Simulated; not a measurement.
GaH$_{6}$NOSi. The species carries charge 0 and has multiplicity 1. The bonds changed during the relaxation, so this is another structure than the one it started from.

Z-matrix (Å, degrees):
```
Si
O 1 2.036
N 1 1.844 2 76.8
H 1 1.487 2 85.7 3 -120.2
H 1 1.487 2 85.8 3 119.6
H 1 1.522 2 171.4 3 -0.9
Ga 2 1.943 1 107.7 3 -2.8
H 2 0.959 1 122.7 3 -179.5
H 3 1.017 1 109.7 2 127.0
H 3 1.017 1 109.5 2 -119.1
```

Question: List the harmonic frequencies (cm⁻¹, unscaled) at PBE0-D4/def2-TZVP. (Estimate.)

Answer: The calculation gave: 29i, 160, 257, 272, 302, 340, 453, 502, 649, 674, 698, 795, 906, 925, 961, 1069, 1107, 1578, 2015, 2194, 2214, 3496, 3566, 3903.

Wall-clock time of a run on this molecule: PBE0-D4/def2-TZVP vibrational analysis, 2.2 min. It ran on 4 threads of virtual AMD Turin. Shared host; development build.
